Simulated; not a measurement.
Isolated molecules relaxed with PBE0-D4/def2-TZVP; ΔE leaves out vibrations. CCSD(T)/CBS adds triple-zeta CCSD(T) − MP2 to the extrapolated MP2 energy (def2 sets, frozen cores). Functionals use def2-TZVPP. Each species was taken in one conformer, which may not be the lowest.

`CS[SiH](N)[SiH3]` + `CC(C)S` → `CSC(C)C` + `N[SiH]([SiH3])S`  (substitution at a C–S bond)

```json
{"level": "PBE-D4", "ΔE (kcal/mol)": "-0.3"}
{"level": "PBE", "ΔE (kcal/mol)": "-0.5"}
{"level": "HF/def2-TZVPP", "ΔE (kcal/mol)": "-0.6"}
{"level": "SCS-MP2/def2-TZVPP", "ΔE (kcal/mol)": "-0.6"}
```

Task: What does CCSD(T)/CBS give? (Estimate.)

Result: The calculation gave: -0.6 kcal/mol. The listed levels differ from it by 0.3, 0.1, 0.0, 0.0 kcal/mol.

Largest T1 diagnostic among the species: 0.012.

CCSD(T)/CBS has its own doubt, a few kJ/mol and more with outer-core shells, so smaller differences from it don't rank the levels.

Wall-clock times of runs on species here: PBE0-D4/def2-TZVP vibrational analysis (3 runs), 93 s to 4.4 min each. They ran on 4 threads of Arm Neoverse V1 or Intel Xeon Platinum 8375C (where recorded). Some shared hosts; development build.
